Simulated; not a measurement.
Reactions of AsH₆NSi (`N[AsH][SiH3]`).

Program: an electronic-structure code. Geometries: PBE0-D4/def2-TZVP. ΔE: electronic, gas phase. CBS: MP2 limit from def2 TZ/QZ plus the TZ coupled-cluster correction, frozen cores. This one scheme is used for every species. DFT in def2-TZVPP. B3LYP here is the variant with VWN-RPA as its local correlation; programs differ in this. Elements past krypton have def2 core potentials. For As, Mg, Te outer-core shells are correlated without core-valence functions, which leaves a few kJ/mol of doubt a bond. Scalar relativity is left out up to krypton. Each species was taken in one conformer, which may not be the lowest.

```json
{"reaction": "`N[AsH][SiH3]` + CH₃OH → `CO[AsH][SiH3]` + NH₃", "B3LYP-D4 (kJ/mol)": "-15", "PBE-D4 (kJ/mol)": "-13", "B2PLYP (kJ/mol)": "-13"}
{"reaction": "`N[AsH][SiH3]` + `NC[TeH]` → `N[AsH][TeH]` + `NC[SiH3]`", "B3LYP-D4 (kJ/mol)": "-68", "PBE-D4 (kJ/mol)": "-65", "B2PLYP (kJ/mol)": "-66"}
{"reaction": "`N[AsH][SiH3]` + H₂Te → `N[AsH][TeH]` + SiH₄", "B3LYP-D4 (kJ/mol)": "-49", "PBE-D4 (kJ/mol)": "-46", "B2PLYP (kJ/mol)": "-47"}
{"reaction": "`N[AsH][SiH3]` + BH₃ → `B[AsH]N` + SiH₄", "B3LYP-D4 (kJ/mol)": "1", "PBE-D4 (kJ/mol)": "-6", "B2PLYP (kJ/mol)": "-2"}
{"reaction": "`N[AsH][SiH3]` + `C[O][Mg][OH]` → `CO[AsH][SiH3]` + `[NH2][Mg][OH]`", "B3LYP-D4 (kJ/mol)": "47", "PBE-D4 (kJ/mol)": "45", "B2PLYP (kJ/mol)": "49"}
{"reaction": "`N[AsH][SiH3]` + H₂O → `N[AsH]O` + SiH₄", "B3LYP-D4 (kJ/mol)": "9", "PBE-D4 (kJ/mol)": "18", "B2PLYP (kJ/mol)": "5"}
{"reaction": "`N[AsH][SiH3]` + `C#CN` → `C#CN[AsH][SiH3]` + NH₃", "B3LYP-D4 (kJ/mol)": "-10", "PBE-D4 (kJ/mol)": "-9", "B2PLYP (kJ/mol)": "-6"}
{"reaction": "`N[AsH][SiH3]` + `N[Si](O)(F)F` → `O[AsH][SiH3]` + `N[Si](N)(F)F`", "B3LYP-D4 (kJ/mol)": "29", "PBE-D4 (kJ/mol)": "27", "B2PLYP (kJ/mol)": "31"}
{"reaction": "`N[AsH][SiH3]` → `[SiH3]N[AsH2]`", "B3LYP-D4 (kJ/mol)": "-29", "PBE-D4 (kJ/mol)": "-15", "B2PLYP (kJ/mol)": "-31"}
{"reaction": "`N[AsH][SiH3]` + `CN[SiH](O)O` → `CN[AsH]N` + `O[SiH](O)[SiH3]`", "B3LYP-D4 (kJ/mol)": "123", "PBE-D4 (kJ/mol)": "112", "B2PLYP (kJ/mol)": "124"}
```

(1) Give the CCSD(T)/CBS values in the same order. (Best estimate.)

Largest T1 diagnostic: 0.014, for `B[AsH]N`.

Results:

(1) Computed: -11, -62, -44, -2, 51, 18, -8, 34, -30, 127 kJ/mol.

Wall-clock times of runs on species here (3 to 12 atoms): PBE-D4/def2-TZVPP single point (24 runs), 0.25 to 11 s each on 2 to 4 threads; B3LYP-D4/def2-TZVPP single point (24 runs), 0.25 to 19 s each on 2 to 4 threads; PBE0-D4/def2-TZVP relaxation (24 runs), 0.8 s to 2.6 min each on 2 to 4 threads, plus one NVIDIA H100 GPU for one of the runs; PBE0-D4/def2-TZVP vibrational analysis (23 runs), 0.8 s to 13 min each on 2 to 4 threads, plus one NVIDIA H100 GPU for one of the runs. They ran on various AMD EPYC and Arm Neoverse processors (where recorded). Some hosts and some GPUs were shared, and the program was a development build.
